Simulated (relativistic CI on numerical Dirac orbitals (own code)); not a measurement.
**Fr LXXXIV: computed level list**

These numbers are calculated, not measured: Dirac-Coulomb-Breit CI, KLI orbitals optimised for each configuration, model QED, unscaled Slater integrals (own radial code, finite nucleus).

CI space (outside the closed core 1s2): 2s², 2s2p, 2p², 2p3s, 2p3p, 2s3s, 2s3p, 2s3d, 2s4s, 2s4p, 2s4d, 2s4f, 2s5s, 2s5p, 3s², 2s5d, 2s5f, 2s5g, 3s3p, 3p². Levels of other configurations are missing.

```
No.  Configuration  Term  J  E (10³ cm⁻¹)    %  Landé g  Lifetime (s)
  1            2s²    ¹S  0             0   99                       
  2           2s2p   ³P°  0          1895  100                       
  3           2s2p   ³P°  1          2210   69    1.270      1.16e-10
  4            2p²    ³P  0          5218   67               8.69e-12
  5           2s2p   ³P°  2         27281  100    1.443      7.33e-12
  6           2s2p   ¹P°  1         28193   69    1.110      1.57e-14
  7            2p²    ³P  1         30152  100    1.454      2.07e-14
  8            2p²    ¹D  2         30292   66    1.113      2.19e-14
  9            2p²    ³P  2         55687   66    1.278      1.07e-14
 10            2p²    ¹S  0         56374   68               9.91e-15
 11           2s3s    ³S  1        130224  100    1.948      1.32e-15
 12           2s3s    ¹S  0        130595   99               1.64e-15
 13           2s3p   ³P°  1        131074   66    1.281      9.59e-16
 14           2s3p   ³P°  0        131086  100               1.12e-13
 15           2p3s   ³P°  0        132524  100               1.78e-15
 16           2p3s   ³P°  1        132548   66    1.283      1.51e-15
 17           2p3p    ³D  1        133028   74    0.613      5.97e-16
 18           2p3p    ³P  0        133622   67               6.01e-16
 19           2s3p   ³P°  2        138606  100    1.465      5.74e-14
 20           2s3p   ¹P°  1        138678   67    1.155      8.24e-16
 21           2s3d    ³D  1        138923  100    0.490      2.70e-16
 22           2s3d    ³D  2        138967   65    1.073      2.55e-16
 23           2p3p    ³D  2        140747   42    1.113      8.45e-16
 24           2p3p    ³P  1        140804   49    1.488      1.15e-15
 25           2s3d    ³D  3        140839  100    1.303      3.05e-16
 26           2s3d    ¹D  2        141061   52    1.063      3.46e-16
 27           2p3s   ³P°  2        158191  100    1.454      2.05e-15
 28           2p3s   ¹P°  1        158290   67    1.108      1.16e-15
 29           2p3p    ³P  1        158933   51    1.438      6.20e-16
 30           2p3p    ³D  2        158938   49    1.122      6.17e-16
 31           2p3p    ³D  3        166304  100    1.296      1.08e-15
 32           2p3p    ¹P  1        166315   55    1.303      1.05e-15
 33           2p3p    ³P  2        166630   66    1.293      1.03e-15
 34           2p3p    ¹S  0        166918   67               1.03e-15
 35           2s4s    ³S  1        174434  100    1.956      2.15e-15
 36           2s4s    ¹S  0        174569  100               2.10e-15
 37           2s4p   ³P°  1        174765   67    1.289      1.47e-15
 38           2s4p   ³P°  0        174767  100               3.99e-15
 39           2s4p   ³P°  2        177900  100    1.473      7.78e-15
 40           2s4p   ¹P°  1        177924   67    1.168      1.38e-15
 41           2s4d    ³D  1        178026  100    0.501      6.00e-16
 42           2s4d    ³D  2        178043   64    1.079      5.99e-16
 43           2s4d    ³D  3        178844  100    1.311      7.04e-16
 44           2s4d    ¹D  2        178902   64    1.058      7.00e-16
 45           2s4f   ³F°  3        178923   58    1.026      1.35e-15
 46           2s4f   ³F°  2        178928  100    0.664      1.34e-15
 47           2s4f   ³F°  4        179310  100    1.231      1.41e-15
 48           2s4f   ¹F°  3        179325   58    1.031      1.41e-15
 49           2s5s    ³S  1        194318  100    1.959      3.44e-15
 50           2s5s    ¹S  0        194379  100               3.49e-15
 51           2s5p   ³P°  1        194481   67    1.292      2.43e-15
 52           2s5p   ³P°  0        194483  100               5.06e-15
 53           2s5p   ³P°  2        196069  100    1.476      9.17e-15
 54           2s5p   ¹P°  1        196079   67    1.174      2.32e-15
 55           2s5d    ³D  1        196131  100    0.507      1.15e-15
 56           2s5d    ³D  2        196139   64    1.082      1.14e-15
 57           2s5d    ³D  3        196551  100    1.315      1.35e-15
 58           2s5d    ¹D  2        196578   64    1.064      1.34e-15
 59           2s5f   ³F°  3        196590   59    1.030      2.56e-15
 60           2s5f   ³F°  2        196592  100    0.669      2.55e-15
 61           2s5f   ³F°  4        196789  100    1.234      2.68e-15
 62           2s5g    ³G  4        196795   56    1.012      4.54e-15
 63           2s5f   ¹F°  3        196797   59    1.035      2.69e-15
 64           2s5g    ³G  3        196798  100    0.750      4.54e-15
 65           2s5g    ³G  5        196914  100    1.186      4.63e-15
 66           2s5g    ¹G  4        196917   56    1.021      4.63e-15
```

Energies count from the lowest computed level; ° marks odd parity; lifetimes are radiative, by E1, M1, E2, M2 decay to levels of this space only; some are left blank where a channel outside the calculation adds to the decay or the decay crosses a small, uncertain gap.

The mean weight of the leading LS term, summed over parents, in these 66 levels is 80 %, and that of the leading jj configuration (from the same eigenvectors) 99 %, so jj coupling describes them better and the LS labels are nominal.

At this charge energies of transitions that change n are usually good to better than 1 %, and those within a shell (Δn = 0) to a few per cent.

LS names give the leading component of a level, which can be under half, so a name can repeat, a term be missing and a line seem to break the LS rules.

Cost: the run behind this needed 1.9 s on one thread (processor not recorded).
